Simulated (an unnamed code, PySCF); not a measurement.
Barrier from R1 + R2 to the saddle point P1, each structure at its B3LYP-D3(BJ)/def2-TZVP stationary point, reached from a drawn start; harmonic modes at that level show the others as minima.
R1: H atom, charge 0, multiplicity 2.
R2, H2 (SMILES [H][H]) (charge 0, multiplicity 1):
| atom | x (Å) | y (Å) | z (Å) |
|---|---|---|---|
| H | 0.0000 | 0.0000 | 0.3720 |
| H | 0.0000 | 0.0000 | -0.3720 |
P1, H3, a first-order saddle point (one imaginary mode, 800i cm⁻¹) (charge 0, multiplicity 2, Z-matrix in Å and degrees):
```
H
H 1 0.9336
H 1 0.9336 2 180.00
```

P less R. No zero-point or thermal terms; singlets are restricted closed shells; open shells are unrestricted. One arrangement of each flexible species, with no search for the lowest. No counterpoise correction. No path was followed down from the saddle.

Programs: unnamed code (Gaussian orbitals); PySCF for M06-2X. All values are computed, each at the level named.

Task: One of these levels gives 2.50 kcal/mol for the barrier height. Which?
(A) r2SCAN/def2-TZVPPD
(B) M06-2X/def2-TZVPPD
(C) BHLYP/def2-TZVPPD
(D) PBE0/def2-TZVPPD

Result: A, r2SCAN/def2-TZVPPD. The others give 5.63 (PBE0/def2-TZVPPD), 6.47 (BHLYP/def2-TZVPPD), 11.61 (M06-2X/def2-TZVPPD)

The unnamed code is a quantum-chemistry and plane-wave program.
